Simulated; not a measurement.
Results at the PBE0-D4/def2-TZVP geometry: LUMO energy (ωB97M-V/def2-TZVPP) -0.01 eV; HOMO energy (PBE/def2-TZVPP) -6.89 eV; LUMO energy (PBE/def2-TZVPP) -2.93 eV.

Each molecule was computed in one conformer, which needn't be the lowest.

(1) Which molecule gave them?
A. `COCC=N`
B. `BB(Cl)N[SiH3]`
C. `C[Si](O)([AlH2])[AlH2]`
D. `N[SiH](C=O)CCl`

Answers

(1) B. The others give `COCC=N`: 1.86, -5.86, -1.56; `N[SiH](C=O)CCl`: 0.65, -5.58, -2.77; `C[Si](O)([AlH2])[AlH2]`: -0.97, -5.26, -3.25.

Wall times of runs on species here: PBE0-D4/def2-TZVP relaxation (4 runs), 21 s to 2.8 min each. They ran on 2 to 4 threads of various AMD EPYC and Arm Neoverse processors, plus one NVIDIA H100 GPU for one of the runs. Shared hosts and GPUs; development build.
